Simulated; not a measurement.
Calculated with an electronic-structure code (gas phase, PBE0-D4/def2-TZVP geometries, no zero-point term in ΔE). CCSD(T)/CBS is the MP2 limit (def2-TZVPP, def2-QZVPP) plus CCSD(T) − MP2 in def2-TZVPP, frozen cores. This one scheme is used for every species. Functionals use def2-TZVPP. B3LYP here is the variant with VWN-RPA as its local correlation; programs differ in this. Each species was taken in one conformer, which may not be the lowest.

Reaction (formal exchange of groups at a C–C bond): `N=C(F)CO` + SiH₄ → `N=C(F)[SiH3]` + CH₃OH

| level | ΔE (kcal/mol) | difference from CCSD(T)/CBS |
| --- | --- | --- |
| PBE-D4 | 1.1 | 0.2 |
| B3LYP-D4 | 1.0 | 0.1 |
| BHLYP-D4 | 2.1 | 1.2 |
| PBE0 | 2.1 | 1.2 |
| B3LYP | 0.9 | 0.0 |
| r2SCANh | 2.2 | 1.3 |
| r2SCAN0 | 2.7 | 1.8 |
| RPA@PBE/def2-TZVPP | 1.8 | 0.9 |
| HF/def2-SVP | 6.1 | 5.2 |
| HF/def2-TZVPP | 3.2 | 2.3 |
| CCSD(T)/CBS | 0.9 | 0 |

Largest T1 diagnostic among the species: 0.014.

From PBE to PBE0 (25 % exact exchange), in def2-TZVPP and without D4, ΔE moves by +1.2 kcal/mol. At CCSD(T), def2-SVP lies +4.8 kcal/mol from the extrapolated value and def2-TZVPP +1.1 kcal/mol. Leaving LDA and LC-ωPBE aside and taking each functional with its dispersion term where it has one, the values, not all of them listed here, spread over 2.9 kcal/mol, from BLYP-D4 to B97M-V. LDA lies +3.4 kcal/mol from PBE without D4.

CCSD(T)/CBS has its own doubt, a few kJ/mol and more with outer-core shells, so smaller differences from it don't rank the levels.

Wall times of runs on species here (5 to 9 atoms): CCSD(T)/def2-SVP single point (4 runs), 0.15 to 5.5 s each; PBE-D4/def2-TZVPP single point (4 runs), 0.6 to 3 s each; PBE0-D4/def2-TZVP relaxation (4 runs), 2 to 36 s each; PBE0-D4/def2-TZVP vibrational analysis (4 runs), 9 s to 2.3 min each. They ran on 2 threads of Arm Neoverse V1 or Arm Neoverse V2 (where recorded). Some hosts were shared, and the program was a development build.
